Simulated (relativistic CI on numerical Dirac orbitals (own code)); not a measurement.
**One change at a time: Hs73+**

Base calculation: Dirac-Coulomb-Breit CI, KLI orbitals optimised for each configuration, QED by a radiative potential, unscaled Slater integrals.

CI space (outside the closed core [Ar] 3d10): 4s²4p⁵, 4s²4p⁴4d, 4s4p⁶, 4s²4p⁴4f, 4s4p⁵4d, 4s4p⁵4f, 4s²4p³4d4f, 4s4p⁴4d², 4p⁶4d, 4p⁶4f, 4p⁵4d², 4p⁴4d³, 4p⁴4d²4f. Double excitations out of closed p, d and f shells are left out; levels of such configurations are missing from the list, as are those of other unlisted configurations, and high levels can miss mixing partners.

The lowest level and the first level of each name with at least 55 % of one term (blank where a level has no safe partner in the second run):

| Level | Base (eV) | Shift (eV) |
| --- | --- | --- |
| 4s²4p⁵ ²P°3/2 | 0.00 | 0.00 |
| 4s²4p⁴4d ²D3/2 | 299.16 | +0.24 |
| 4s²4p⁴4d ⁴F9/2 | 416.92 | +0.24 |
| 4s²4p⁴4d ²P1/2 | 425.06 | +0.24 |
| 4s²4p⁴4d ²D5/2 | 439.74 | +0.24 |
| 4s²4p⁴4f ⁴G°11/2 | 794.98 | +2.04 |
| 4s²4p⁴4f ²F°7/2 | 804.46 | +2.04 |
| 4s4p⁶ ²S1/2 | 964.85 | +0.05 |
| 4s²4p⁴4d ⁴D1/2 | 1018.36 | +0.39 |

At this charge energies of transitions that change n are usually good to better than 1 %, and those within a shell (Δn = 0) to a few per cent.

Problem. One thing was changed in a second run, which moved the levels as shown. Which?
A. configuration mixing switched off
B. QED terms removed
C. one mean potential for all configurations
D. P86 correlation estimate
E. Breit term removed

Solution. D. P86 correlation estimate. A correlation estimate moves all levels of a configuration together before mixing; mixed levels move by a weighted share.

LS names give the leading component of a level, which can be under half, so a name can repeat, a term be missing and a line seem to break the LS rules.

Cost: of two timed runs behind this, the shorter needed 2 s of wall time and the longer 2.1 s, on one thread of AMD EPYC 7R43 (Zen 3). The hosts were shared with other jobs, which can slow a run.
